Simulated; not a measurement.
Species: the einsteinium ion Es42+. Configuration: [Kr] 4d10 4f10 5s1 (not the ground configuration).

Calculated with a radial shooting solver on a logarithmic mesh with Libxc functionals: scalar-relativistic Kohn-Sham, LDA (Slater exchange, Perdew-Wang correlation), spin-polarised, spherical densities, finite nucleus; open shells are filled with parallel spins first (spin-orbit coupling, left out, can overturn this in heavy ions); Fermi nuclear charge, rms radius 5.85 fm (estimated from 0.836 A^(1/3) + 0.57 fm).

Energy parts (Ry):
part                        energy
total                  -65544.6259
kinetic                 80018.6460
electron-nucleus      -161405.3204
Hartree                 16754.3565
exchange-correlation     -912.3079

Orbitals (lengths in bohr, moments of r in powers of bohr; r(max) is where P^2 peaks):
orbital,occ.,eigenvalue (Ry),r(max)
1s up,1,-10329.68,0.007072
1s down,1,-10329.63,0.007072
2s up,1,-2085.301,0.04299
2s down,1,-2085.242,0.04299
2p up,3,-1708.190,0.03756
2p down,3,-1708.134,0.03756
3s up,1,-625.9819,0.1222
3s down,1,-625.4945,0.1222
3p up,3,-522.8058,0.1268
3p down,3,-522.2833,0.1267
3d up,5,-443.4951,0.1039
3d down,5,-443.0706,0.1038
4s up,1,-246.1955,0.2679
4s down,1,-245.5006,0.2679
4p up,3,-211.3436,0.2882
4p down,3,-210.6895,0.2883
4d up,5,-180.5852,0.2879
4d down,5,-179.9320,0.2880
4f up,7,-150.6615,0.2413
4f down,3,-149.9186,0.2415
5s up,1,-127.4915,0.5118
5s down,0,-126.8925,0.5119

The highest occupied level is 5s up at -1734.6 eV. The electron density at the nucleus is 1.249e+07 e/bohr^3 (large components only). Summed over all electrons, <r^2> = 3.449 bohr^2, which gives a Langevin (diamagnetic) susceptibility term of -2.73 x 10^-6 cm^3/mol. Spin moment in Bohr magnetons: 5. The density falls to 0.001 e/bohr^3 at r = 1.07 bohr.

Time and hardware: the calculation behind this needed 0.21 s of wall time on one thread (processor not recorded).
